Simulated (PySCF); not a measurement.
# Ac⁸³⁺: ionisation energy

Ac⁸³⁺ [He] 2s2 2p2 [2p1/2^2, M_J = 0] → Ac⁸⁴⁺ [He] 2s2 2p1 [2p1/2^1, M_J = 1/2], as a difference of total energies. Calculation: PySCF 2.14, in an even-tempered Gaussian basis (16 s from 80 bohr⁻², ratio 2.4; 13 p from 100 bohr⁻², ratio 2.4; 5 d from 330 bohr⁻², ratio 2.6; 4 f from 500 bohr⁻², ratio 2.6); the two-component X2C-1e Hamiltonian. Correlated levels: nothing frozen; the 22 highest virtual spinors dropped. "Screened" scales the spin-orbit matrix elements by Boettger's factors to mimic the two-electron term; Breit and QED terms are absent.

```
                    method  ionisation energy (eV)
           GHF (spin-free)                 26195.2
          GMP2 (spin-free)                 26195.7
 GHF (screened spin-orbit)                 28669.1
GMP2 (screened spin-orbit)                 28671.2
```

Question: How much does correlation contribute at GMP2 (screened spin-orbit)?

Answer: 28671.2 − (28669.1) = 2.1 eV, measured against GHF (screened spin-orbit).

For this ion Breit and QED terms and the two-electron picture change, all absent here, outweigh the correlation shift from GHF to GMP2.

The spin-free rows relax to the high-spin LS determinant and lack the spin-orbit shift.

The labels give the starting determinants; with spin-orbit coupling the two ends relaxed to ⟨J²⟩ = 0.00, ⟨L²⟩ = 1.33, ⟨S²⟩ = 1.33 and ⟨J²⟩ = 0.75, ⟨L²⟩ = 2.00, ⟨S²⟩ = 0.75.

For comparison: 28610 ± 190 eV (theoretical estimate listed by NIST; NIST Atomic Spectra Database, ionization energies).
